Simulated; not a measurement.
Basis-set extrapolation for CH$_{8}$B$_{2}$SSi, SMILES `BS[SiH2]BC` (PBE0-D4/def2-TZVP geometry, frozen core). Multiplicity 1, RHF reference.

```
                      def2-TZVPP   def2-QZVPP
                 HF  -778.431739  -778.455953
    MP2 correlation    -0.678598    -0.727316
CCSD(T) correlation    -0.781592      not run
```

Energies in hartree. Use E(X) = E(∞) + A·exp(−7.88·√X) for Hartree–Fock and E(X) = E(∞) + B·X^(−2.97) for correlation, with X = 3 and 4, and add CCSD(T) minus MP2 of the smaller set to the MP2 limit.

Problem. What is the CCSD(T) energy at the basis-set limit?

Solution. HF limit: -778.455953 + (-0.024214) × 0.13774 = -778.45929. MP2 limit: -0.727316 + (-0.048718) × 0.74074 = -0.76340. Higher-order term: -0.781592 − (-0.678598) = -0.10299. Total: -779.32568 hartree, 295.0 kJ/mol below CCSD(T)/def2-TZVPP.

Wall times of runs on this molecule (13 atoms): PBE0-D4/def2-TZVPP single point, 6.5 s; CCSD(T)/def2-TZVPP single point, 5.5 min. They ran on 4 threads of Arm Neoverse N1. The hosts were shared, and the program was a development build.
